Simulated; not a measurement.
Reactions of BH5SiZn2 (`[BH2][Zn][SiH2][ZnH]`).

Program: an electronic-structure code. Geometries: PBE0-D4/def2-TZVP. ΔE: electronic, gas phase. CCSD(T)/CBS adds triple-zeta CCSD(T) − MP2 to the extrapolated MP2 energy (def2 sets, frozen cores). This one scheme is used for every species. DFT in def2-TZVPP. B3LYP here is the variant with VWN-RPA as its local correlation; programs differ in this. Scalar relativity is left out up to krypton. Each species was taken in one conformer, which may not be the lowest.

```csv
reaction,B3LYP-D4 (kJ/mol),CCSD/CBS(def2) (kJ/mol),PBE0-D4 (kJ/mol),CCSD(T)/CBS(def2) (kJ/mol)
`[BH2][Zn][SiH2][ZnH]` + `CCCl` → `C[CH](Cl)[ZnH]` + `[BH2][Zn][SiH3]`,63,63,71,62
`[BH2][Zn][SiH2][ZnH]` + `NCF` → `FC[NH][ZnH]` + `[BH2][Zn][SiH3]`,15,13,27,13
`[BH2][Zn][SiH2][ZnH]` + `BC` → `C[BH][ZnH]` + `[BH2][Zn][SiH3]`,63,63,67,64
`[BH2][Zn][SiH2][ZnH]` + `O[SiH2]F` → `O[SiH2][SiH2][ZnH]` + `[BH2][Zn][F]`,84,90,84,89
```

Largest T1 diagnostic: 0.016, for `[BH2][Zn][F]`.

Wall-clock times of runs on species here: PBE0-D4/def2-TZVP vibrational analysis (9 runs), 32 s to 3 min each. They ran on 2 to 4 threads of various AMD EPYC and Arm Neoverse processors (where recorded), plus one NVIDIA H100 GPU for one of the runs. Some shared hosts and GPUs; development build.
